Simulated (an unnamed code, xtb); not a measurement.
## Two structures of CH3CuGeSi

We compare X, a singlet given by its coordinates, with Y, a singlet given by its coordinates. Both are isolated molecules in the gas phase, relaxed with r2SCAN-D4/def2-SVP.

X (Å):

| atom | x (Å) | y (Å) | z (Å) |
| --- | --- | --- | --- |
| C | -0.7682 | 2.4364 | -0.5534 |
| Cu | -1.3874 | 2.1086 | 1.2416 |
| Ge | 0.1585 | 0.7363 | -0.0565 |
| Si | 0.9775 | 3.0015 | -0.2698 |
| H | -1.6367 | 2.7310 | -1.1655 |
| H | 1.7378 | 3.2940 | -1.5257 |
| H | 1.2525 | 4.0815 | 0.7322 |

Close contacts (Å): C1–Cu2 1.93, C1–Ge3 2.00, C1–Si4 1.86, Cu2–Ge3 2.44, Ge3–Si4 2.42, C1–H5 1.10, Si4–H6 1.50, Si4–H7 1.50.

Y (Å):

```yaml
atoms:
  - { symbol: C, position_ang: [-1.1883, -0.9438, -0.2416] }
  - { symbol: Cu, position_ang: [-0.2310, 0.7374, -0.9008] }
  - { symbol: Ge, position_ang: [-1.5224, 0.4281, 1.1163] }
  - { symbol: Si, position_ang: [0.2718, -1.5232, 0.6166] }
  - { symbol: H, position_ang: [-1.8220, -1.3748, -1.0247] }
  - { symbol: H, position_ang: [0.1228, 2.1809, -1.2014] }
  - { symbol: H, position_ang: [0.0235, -0.2454, 1.7310] }
```

Close contacts (Å): C1–Cu2 2.04, C1–Ge3 1.96, C1–Si4 1.79, Cu2–Ge3 2.41, Cu2–Si4 2.77, C1–H5 1.10, Cu2–H6 1.52, Ge3–H7 1.79, Si4–H7 1.71.

Task: Estimate E(Y) − E(X) at the level CCSD(T)/def2-SVP + ΔMP2/def2-TZVPP.

Result: Not settled: CCSD(T)/def2-SVP + ΔMP2/def2-TZVPP gives E(Y) − E(X) = −8.4 kJ/mol, but this leans on the basis-set step: CCSD(T) alone gives +4.6 kJ/mol.

Level by level:

| level | geometry | E(Y) − E(X) (kJ/mol) | departure from the last row (kJ/mol) | job, with rough time for the two |
| --- | --- | --- | --- | --- |
| r2SCAN-D4/def2-SVP | r2SCAN-D4/def2-SVP | −5.9 | +2.4 | optimisation, 30 s |
| HF/def2-SVP | r2SCAN-D4/def2-SVP | +72.4 | +80.8 | part of the CCSD(T) run |
| MP2/def2-SVP | r2SCAN-D4/def2-SVP | +4.4 | +12.8 | part of the CCSD(T) run |
| CCSD(T)/def2-SVP | r2SCAN-D4/def2-SVP | +4.6 | +13.0 | single point |
| CCSD(T)/def2-SVP + ΔMP2/def2-TZVPP | r2SCAN-D4/def2-SVP | −8.4 |  | single point, 39 s |

HF/def2-SVP, MP2/def2-SVP, CCSD(T)/def2-SVP put the two in the other order. The largest departure from CCSD(T)/def2-SVP + ΔMP2/def2-TZVPP is that of HF/def2-SVP, 80.8 kJ/mol. Levels run at GFN2-xTB geometries aren't shown. The last row adds to CCSD(T) the change of the MP2 difference between the two basis sets, here −13.0 kJ/mol, a large step that makes the value less sure.

With harmonic frequencies from r2SCAN-D4/def2-SVP (ideal gas, rigid rotor, one conformer each, 298.15 K, 1 atm): the zero-point term adds −6.2 kJ/mol; ΔH is −14.0 and ΔG −14.7 kJ/mol.

The T1 diagnostic of structures X and Y is large, so the coupled-cluster value is less sure. The correlated steps freeze 20 core orbitals; the filled d shell of Ge is correlated; the last core shell of Cu is correlated, in a basis made for valence electrons. Codes used: unnamed code; the last row on 2 threads of Intel(R) Xeon(R) 6975P-C (Granite Rapids) on a shared host.
